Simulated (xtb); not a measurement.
xtb input:

```bash
xtb mol.xyz --gfn 1 --sp --chrg 1 --uhf 0
```
mol.xyz:
```
4

F     -1.18261059    -0.45587354     0.19349076
S     -0.00851766     0.42106893    -0.24933404
F      1.19770611    -0.43039347     0.15520534
H      0.00042284     1.23930015     0.85107977
```

Problem. What final total energy does it print?

Solution. -13.87164 Eh (GFN1-xTB).

It need not be the lowest isomer of its formula.
